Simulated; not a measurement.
A set of 12 reactions (substitution), with CCSD(T)/CBS values in kJ/mol:

| reaction | ΔE |
| --- | --- |
| `OCC(O)O` + `N[SiH2]N` → `N[SiH2]NCO` + `OCO` | 42.7 |
| `B[C](=C)[AlH][CH3]` + HCl → `BC(=C)Cl` + `[CH3][AlH2]` | 59.8 |
| `CC(N)CN` + H–F → `CC(N)F` + CH₃NH₂ | 15.7 |
| `C=C(N)S[SiH3]` + NH₃ → `C=C(N)N` + `[SiH3]S` | 0.3 |
| `CC(=O)CC(=O)C(C)C` + `C[O][Zr]([NH2])([Cl])[O]C` → `C[O][Zr]([Cl])([NH]C(C)C)[O]C` + `CC(=O)CC=O` | 52.2 |
| `C=C([SiH3])C[SiH3]` + CH₃OH → `C=C([SiH3])OC` + `C[SiH3]` | 8.8 |
| `[OH][GeH]([OH])[CH2]F` + `N=CO` → `N=COCF` + `[OH][GeH2][OH]` | 56.4 |
| `Cc1ccc(C)nc1` + `BC(O)O` → `BC(O)OC` + `Cc1cccnc1` | 56.0 |
| `CC(=O)[SeH]` + CH₃NH₂ → `CNC(C)=O` + H₂Se | -52.6 |
| `C#[C][Al]([OH])[OH]` + `CNCN` → `C#CN(C)CN` + `[OH][AlH][OH]` | 101.3 |
| `C/N=C/O` + NH₃ → `C/N=C\N` + H₂O | 1.0 |
| `C=CCF` + `NBO` → `NBOCF` + `C=C` | 27.3 |

Program: an electronic-structure code. Geometries: PBE0-D4/def2-TZVP. ΔE: electronic, gas phase. CBS: MP2 limit from def2 TZ/QZ plus the TZ coupled-cluster correction, frozen cores. This one scheme is used for every species. Double bonds are as drawn, so ΔE can hold a change between cis and trans. Functionals use def2-TZVPP. B3LYP here is the variant with VWN-RPA as its local correlation; programs differ in this. Elements past krypton have def2 core potentials. For Ge, Se, Zr outer-core shells are correlated without core-valence functions, which leaves a few kJ/mol of doubt a bond. Scalar relativity is left out up to krypton. Each species was taken in one conformer, which may not be the lowest. Close contacts that the SMILES don't draw, and that count in the energies: O···B 1.66 Å in `BC(O)O`; O···B 1.65 Å in `BC(O)OC`.

Task: Give the mean, mean absolute and largest difference (level minus CCSD(T)/CBS, kJ/mol) for: ωB97X-V, ωB97M-V, B2PLYP, PBE, r2SCAN, B3LYP, HF/def2-TZVPP, MP2/def2-TZVPP, SCS-MP2/def2-TZVPP, CCSD/def2-TZVPP, CCSD(T)/def2-TZVPP, HF/def2-QZVPP, SCS-MP2/def2-QZVPP, MP2/CBS(def2). (Best estimate.)

Result: Computed: 
```tsv
level	mean	mean absolute	largest
ωB97X-V	-6.0	7.4	-17.3
ωB97M-V	-3.5	5.1	-13.5
B2PLYP	-5.1	6.2	-19.2
PBE	-6.8	8.3	-23.4
r2SCAN	-5.3	7.0	-21.6
B3LYP	-8.4	9.9	-32.3
HF/def2-TZVPP	-9.9	13.0	-35.9
MP2/def2-TZVPP	1.2	2.2	7.2
SCS-MP2/def2-TZVPP	-1.4	2.3	-3.9
CCSD/def2-TZVPP	-2.1	3.5	-8.3
CCSD(T)/def2-TZVPP	-1.5	2.5	4.7
HF/def2-QZVPP	-10.1	13.0	-35.8
SCS-MP2/def2-QZVPP	-0.5	1.3	-2.6
MP2/CBS(def2)	2.7	4.2	9.4
```

The largest T1 diagnostic in the set is 0.016, for `C[O][Zr]([NH2])([Cl])[O]C` (customary mark 0.02).

CCSD(T)/CBS is a level of theory with its own doubt, and the functionals carry their triple-zeta basis error, so these figures describe this set and don't rank the functionals.

Wall times of runs on species here (2 to 24 atoms): PBE0-D4/def2-TZVPP single point (46 runs), 0.15 to 19 s each on 2 to 4 threads, plus one NVIDIA H100 GPU for 5 of the runs; wB97M-V/def2-TZVPP single point (46 runs), 0.55 to 31 s each on 2 to 4 threads, plus one NVIDIA H100 GPU for 5 of the runs; PBE0-D4/def2-TZVP relaxation (46 runs), 0.65 s to 3.8 min each on 2 to 4 threads, plus one NVIDIA H100 GPU for 5 of the runs; PBE0-D4/def2-TZVP vibrational analysis (34 runs), 0.8 s to 4.7 min each on 2 to 4 threads, plus one NVIDIA H100 GPU for 2 of the runs. They ran on various AMD EPYC, Arm Neoverse and Intel Xeon processors (where recorded). Some hosts and some GPUs were shared with other jobs. The program was a development build.
